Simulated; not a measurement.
trans-RuH2(dmpe)2 (C₁₂H₃₄P₄Ru), relaxed as a singlet with RKS PBE-D4/def2-SVP, starting from the GFN2-xTB geometry. Force threshold 0.03 eV/Å.

In the def2 sets Ru takes a core potential; there is no spin–orbit coupling. Single mean-field runs in def2-SVP are fitted with def2-universal-jkfit. Another isomer (singlet) lies 0.04 eV lower at PBE0-D4/def2-TZVP; other spin states weren't run for this one.

Start:

```xyz
51

C    -1.212    3.014    1.435
C    -3.167    1.695   -0.075
C    -2.301    0.569    2.355
C    -1.148   -0.035    3.138
C    -1.015   -2.670    2.111
C     1.307   -1.408    3.037
C     3.345   -1.163   -0.276
C     1.473   -3.167   -0.848
C     1.787   -1.015   -2.635
C     1.662    0.482   -2.859
C    -1.119    0.819   -3.269
C     0.388    2.879   -2.115
P    -1.606    1.329    0.818
P    -0.144   -1.059    1.969
P     1.599   -1.336   -0.823
P     0.151    1.065   -1.964
Ru    0.000    0.000    0.000
H     1.087    0.944    0.590
H    -1.087   -0.944   -0.590
H    -2.085    3.481    1.893
H    -0.864    3.619    0.597
H    -0.400    2.935    2.157
H    -3.896    2.155    0.594
H    -3.560    0.760   -0.474
H    -2.951    2.372   -0.903
H    -2.989   -0.220    2.029
H    -2.858    1.310    2.939
H    -1.491   -0.637    3.988
H    -0.486    0.757    3.506
H    -1.085   -2.991    3.151
H    -2.010   -2.562    1.679
H    -0.470   -3.413    1.528
H     0.988   -1.706    4.037
H     1.895   -2.209    2.587
H     1.917   -0.507    3.090
H     4.005   -1.812   -0.853
H     3.404   -1.417    0.782
H     3.639   -0.121   -0.393
H     2.237   -3.597   -1.497
H     0.480   -3.437   -1.205
H     1.600   -3.544    0.168
H     0.962   -1.540   -3.132
H     2.738   -1.414   -3.006
H     1.610    0.742   -3.922
H     2.513    1.003   -2.405
H    -0.838    1.325   -4.194
H    -1.232   -0.251   -3.440
H    -2.070    1.209   -2.906
H     0.670    3.149   -3.133
H    -0.544    3.381   -1.848
H     1.167    3.181   -1.415
```

| step | energy (eV) | largest force component (eV/Å) | SCF passes |
| --- | --- | --- | --- |
| 1 | -52686.8536 | 2.380 | 20 |
| 2 | -52687.4755 | 0.415 | 21 |
| 3 | -52687.5052 | 0.127 | 21 |
| 4 | -52687.5103 | 0.053 | 21 |
| 5 | -52687.5112 | 0.018 | 22 |

Force components are those of the run's own axes.

End:

```xyz
51

C    -1.1812    3.0672    1.4234
C    -3.1886    1.7253   -0.0982
C    -2.3257    0.6065    2.4137
C    -1.1926   -0.0628    3.1901
C    -1.0219   -2.7267    2.0857
C     1.3357   -1.4389    3.0494
C     3.3822   -1.1566   -0.2270
C     1.4859   -3.2033   -0.8275
C     1.8501   -1.0193   -2.6723
C     1.6679    0.4753   -2.9317
C    -1.1793    0.8164   -3.2820
C     0.3673    2.9169   -2.1237
P    -1.6307    1.3626    0.8397
P    -0.1548   -1.0867    2.0041
P     1.6390   -1.3554   -0.8352
P     0.1464    1.0794   -2.0086
Ru    0.0002    0.0001    0.0001
H     1.1829    1.0268    0.6431
H    -1.1826   -1.0265   -0.6429
H    -2.0423    3.6092    1.8670
H    -0.7795    3.6473    0.5699
H    -0.3665    2.9737    2.1674
H    -3.9433    2.2441    0.5287
H    -3.6006    0.7688   -0.4742
H    -2.9525    2.3674   -0.9704
H    -3.0763   -0.1466    2.0908
H    -2.8591    1.3724    3.0168
H    -1.5648   -0.6887    4.0294
H    -0.5093    0.7008    3.6202
H    -1.0885   -3.1254    3.1195
H    -2.0364   -2.6024    1.6599
H    -0.4848   -3.4520    1.4439
H     1.0606   -1.7987    4.0626
H     1.9569   -2.2134    2.5562
H     1.9356   -0.5115    3.1262
H     4.0975   -1.8252   -0.7501
H     3.4114   -1.3631    0.8606
H     3.6783   -0.0989   -0.3669
H     2.2763   -3.6912   -1.4348
H     0.4860   -3.4726   -1.2193
H     1.5612   -3.5748    0.2143
H     1.0585   -1.6048   -3.1876
H     2.8317   -1.3961   -3.0317
H     1.5917    0.7121   -4.0147
H     2.5269    1.0504   -2.5237
H    -0.9669    1.3417   -4.2366
H    -1.2757   -0.2721   -3.4603
H    -2.1470    1.1679   -2.8743
H     0.6066    3.2457   -3.1563
H    -0.5653    3.4210   -1.7997
H     1.1796    3.2150   -1.4328
```

By distances, no bond broke or formed. The bond that changes most is Ru17–H18, from 1.56 to 1.69 Å (atoms count from 1).

No frequencies were taken in this run, so the end may be a saddle point.

It took 23 s on 4 threads of AMD EPYC 7R13 on a shared host and a share (37 GiB) of an NVIDIA H100 80GB HBM3, peak host memory 0.93 GiB.
